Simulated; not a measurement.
Results of a calculation; reference values are marked as such.
Species: the uranium ion U59+. Configuration: [Ar] 3d10 4p5 (not the ground configuration). Code: a radial shooting solver on a logarithmic mesh with Libxc functionals. Model: Dirac Kohn-Sham, LDA (Slater exchange, VWN5 correlation), spin-unpolarised, spherical densities, finite nucleus; open shells are shared between the two j in proportion to 2j + 1; Fermi nuclear charge, rms radius 5.8571 fm.

Unscreened Slater integrals over Kohn-Sham orbitals (hartree). Large and small components are both included. Empty in this configuration: 4s1/2.

integral,value
"F0(4p3/2,4p3/2)",2.9235
"F2(4p3/2,4p3/2)",1.5017
"F0(4p3/2,4p1/2)",3.0389
"G2(4p3/2,4p1/2)",1.4756
"F0(4p3/2,3d5/2)",3.7004
"F2(4p3/2,3d5/2)",1.0926
"G1(4p3/2,3d5/2)",0.34802
"G3(4p3/2,3d5/2)",0.35605
"F0(4p3/2,3d3/2)",3.7287
"F2(4p3/2,3d3/2)",1.0674
"G1(4p3/2,3d3/2)",0.34696
"G3(4p3/2,3d3/2)",0.34737
"F0(4p3/2,4s1/2)",3.0108
"G1(4p3/2,4s1/2)",1.9720
"F0(4p1/2,4p1/2)",3.1787
"F0(4p1/2,3d5/2)",3.9560
"G3(4p1/2,3d5/2)",0.40514
"F0(4p1/2,3d3/2)",3.9886
"G1(4p1/2,3d3/2)",0.39757
"F0(4p1/2,4s1/2)",3.1431
"G1(4p1/2,4s1/2)",2.0650
"F0(3d5/2,3d5/2)",6.6243
"F2(3d5/2,3d5/2)",3.4098
"F4(3d5/2,3d5/2)",2.2021
"F0(3d5/2,3d3/2)",6.7470
"F2(3d5/2,3d3/2)",3.4462
"G2(3d5/2,3d3/2)",3.3423
"G4(3d5/2,3d3/2)",2.1569
"F0(3d5/2,4s1/2)",3.8749
"G2(3d5/2,4s1/2)",0.38416
"F0(3d3/2,3d3/2)",6.8799
"F2(3d3/2,3d3/2)",3.4945
"F0(3d3/2,4s1/2)",3.9039
"G2(3d3/2,4s1/2)",0.37625
"F0(4s1/2,4s1/2)",3.1123

Time and hardware: the run behind this took 0.09 s of wall time on one thread (processor not recorded).
